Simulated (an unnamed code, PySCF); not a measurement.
Energy difference R1 → 5 P1, each structure at its B3LYP-D3(BJ)/def2-TZVP stationary point, reached from a drawn start (curvature not checked).
P1: H2O (SMILES O), charge 0, multiplicity 1.
R1, H10O5 (SMILES O.O.O.O.O) (charge 0, multiplicity 1):
```xyz
15

O      2.285    -0.039    -0.022
H      1.740     0.785    -0.071
H      2.974     0.136     0.625
O      0.732     2.166    -0.110
H     -0.220     1.912    -0.019
H      0.785     2.701    -0.908
O     -1.840     1.373     0.046
H     -1.892     0.392    -0.070
H     -2.355     1.578     0.832
O     -1.872    -1.309    -0.214
H     -0.958    -1.667    -0.088
H     -2.189    -1.679    -1.044
O      0.656    -2.201     0.093
H      1.298    -1.451     0.061
H      0.856    -2.698     0.891
```

P less R. No zero-point or thermal terms. One arrangement of each flexible species, with no search for the lowest. No counterpoise correction.

Frozen-core correlation throughout.

The values were computed with the unnamed code (Gaussian basis) for Hartree–Fock, density functionals and correlated methods; PySCF for the D3/D4 terms. All values are computed, each at the level named.

```tsv
level	reaction energy (kcal/mol)
HF/aug-cc-pVDZ	23.29
HF/aug-cc-pVQZ	22.16
BLYP/def2-TZVPPD	32.12
revPBE/def2-TZVPPD	27.53
B3LYP/def2-TZVPPD	34.10
wB97M-V/def2-TZVPPD	36.29
B2PLYP-D3(BJ)/def2-TZVPPD	37.19
B2PLYP-D4/def2-TZVPPD	37.10
SCS-MP2/aug-cc-pVQZ	?
```

Question: Some entries are withheld; supply them.

Answer: 
- SCS-MP2/aug-cc-pVQZ, reaction energy (kcal/mol): 33.13

The unnamed code is a first-principles code.
